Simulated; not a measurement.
Input (B3LYP/def2-TZVPD):

Input:
```yaml
crystal:
  periodic: [false, false, false]
  atoms:
    - {symbol: Ge, position_ang: [0.20561840, 0.18195587, -0.21402856]}
    - {symbol: C, position_ang: [-0.93860242, -0.82525658, 0.96663904]}
    - {symbol: H, position_ang: [1.61218003, 0.35669680, 0.39971119]}
    - {symbol: H, position_ang: [0.35780422, -0.55646748, -1.55579574]}
    - {symbol: H, position_ang: [-0.38811164, 1.58131263, -0.45497256]}
    - {symbol: H, position_ang: [-1.53709267, -0.34655004, 1.73158840]}
    - {symbol: H, position_ang: [-0.99295420, -1.90604011, 0.92854846]}
basis:
  gaussian:
    orbitals: def2-TZVPD
hamiltonian:
  xc: {name: B3LYP}
total_charge: 1
```

Output:

```
Functional definition: B3LYP
integrals: 0.05 GiB planned
843 factors; their error is unknown
mean field: 0.49 GiB planned
mean field evaluation 1: about -57614.2745 eV, gradient 7.2e1 eV
mean field evaluation 2: about -57601.2522 eV, gradient 8.7e1 eV
mean field evaluation 4: about -57627.3206 eV, gradient 4.8e0 eV
mean field evaluation 8: about -57627.5080 eV, gradient 3.5e-1 eV
mean field evaluation 16: about -57627.5082 eV, gradient 4.0e-5 eV
mean field -57627.50815374 eV, -2117.7718633221 hartree, gradient 4.0e-5 eV, S^2 0.000000; 0 other end points of the search recorded, 0 dependent functions left out
reference -57627.50837791 eV, -2117.7718715602 hartree; 21, 21 occupied and 115, 115 virtual orbitals, 843 factors
Total energy: -57627.50837791 eV, -2117.7718715602 hartree
```

This state (charge 1, singlet) is run at the relaxed geometry of the species with charge 0 and multiplicity 2.
